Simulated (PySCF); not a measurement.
C5H6O2, SMILES O1COC1CC#C. The structure is a stationary point at PBE-D3(BJ)/def2-SVP. The structure was generated by enumeration, and PubChem lists no compound with its InChIKey, so it may never have been made. One conformer was computed; it need not be the lowest.

Q: Give the equilibrium geometry at PBE-D3(BJ)/def2-SVP (PySCF confirms it by a frequency run) as a Z-matrix, and its point group. (The exact figures need the calculation; the answer reports its results.)

A: One answer among several that fit: point group Cs.
```
C
H 1 1.1216
O 1 1.4272 2 112.39
C 3 1.4271 1 86.63 2 -114.73
H 4 1.1170 3 113.16 1 -118.16
H 4 1.1193 5 110.37 3 127.69
O 4 1.4271 5 113.16 6 127.69
C 1 1.5319 2 109.20 3 128.11
H 8 1.1126 1 107.53 2 57.14
H 8 1.1126 9 106.45 1 115.00
C 8 1.4584 9 110.59 10 120.18
C 11 1.2219 10 150.90 8 179.03
H 12 1.0807 10 161.30 8 179.97
```
